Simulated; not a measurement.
All-electron atom: the europium ion Eu21+ in [Ar] 3d10 4s1.5 4p6 4d6 4f0.5 (fractional occupations, a model configuration). Method: non-relativistic Kohn-Sham, SCAN, spin-polarised, spherical densities, point nucleus; open shells are filled with parallel spins first (spin-orbit coupling, left out, can overturn this in heavy ions); meta-GGA in the generalised Kohn-Sham scheme; relativity is left out, which matters for an element this heavy; computed with a radial shooting solver on a logarithmic mesh with Libxc functionals.

Normalised radial functions P(r) = r R(r), r in bohr:

```
   r/bohr * 4s down, o 4p down, + 4f up (the largest magnitude, 1.57, reaches the edge; | marks zero, & curves that meet)
 0.003389                             &   *
 0.004413                             &   *
 0.005701                             +o   *
 0.007423                             +o    *
 0.009666                             + o    *
  0.01259                             +  o   *
  0.01639                             +   o *
  0.02134                             +    *o
  0.02779                             + *     o
   0.0359                          *  +         o
  0.04674                      *      +          o
  0.06086                  *          +         o
  0.07925                   *         |+     o
   0.1032                        *   o| +
   0.1344                    o        |   +*
    0.175             o               |       +      *
    0.226               o             |           +  *
   0.2943                            o|  *              +
   0.3832              *              |               o      +
    0.499  *                          |                       + o
   0.6498     *                       |                    +  o
   0.8461                *            |             &
    1.102                         *   |    o+
    1.423                            *|o+
    1.853                             &
    2.413                             &
    3.142                             &
```

4s down: eigenvalue -832.03 eV, 3 radial nodes at r = 0.0308, 0.118, 0.309 bohr, <r> = 0.564 bohr, 90 % of the charge inside 0.799 bohr. 4p down: eigenvalue -766.10 eV, 2 radial nodes at r = 0.101, 0.300 bohr, <r> = 0.569 bohr, 90 % of the charge inside 0.815 bohr. 4f up: eigenvalue -518.60 eV, 0 radial nodes, <r> = 0.567 bohr, 90 % of the charge inside 0.855 bohr.

Timing: the run behind this needed 0.19 s of wall time on one thread (processor not recorded).
